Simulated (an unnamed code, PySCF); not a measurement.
Species: NH4 (charge 0, doublet). SMILES: N.[H]
Structure (B3LYP-D3(BJ)/def2-TZVP (unnamed code) minimum search):
```
N
H 1 1.0127
H 1 1.0127 2 108.29
H 1 1.0127 2 108.29 3 -117.21
H 3 2.3974 1 87.35 2 -58.60
```
Charge 0, spin multiplicity 2.

Property: size of the dipole moment, in D. Conventions: 6-311+G** with 5d; no spin-orbit coupling; no dispersion term unless named; UHF or UKS for open shells; LANL2DZ all-electron up to Ne; non-relativistic; six Cartesian d functions in 6-31G* and its kin unless marked 5d. Ab initio and DFT rows: single points at B3LYP-D3(BJ) geometries (unnamed code).

| level | program | size of the dipole moment (D) |
|---|---|---|
| PBE/STO-3G | unnamed code | 1.36 |
| PBE/LANL2DZ | unnamed code | 1.48 |
| PBE/def2-SVP | unnamed code | 0.68 |
| PBE/6-311+G** | unnamed code | 1.10 |
| BP86/def2-SVP | PySCF | 0.43 |
| B3LYP/6-31G* | unnamed code | 1.05 |
| B3LYP/6-31G** | unnamed code | 0.99 |
| B3LYP/def2-SVP | unnamed code | 0.77 |
| M06-2X/6-31G* (5d) | PySCF | 1.45 |

No value to compare with is used here. The 9 habitual levels span 0.43 (BP86/def2-SVP) to 1.48 D (PBE/LANL2DZ).

The levels are drawn from those run, B3LYP/6-31G* more often than the rest, none by its result; left out are runs that failed, that the program found above a lower state of the same kind, or whose <S^2> lies over 0.5 above the pure value.
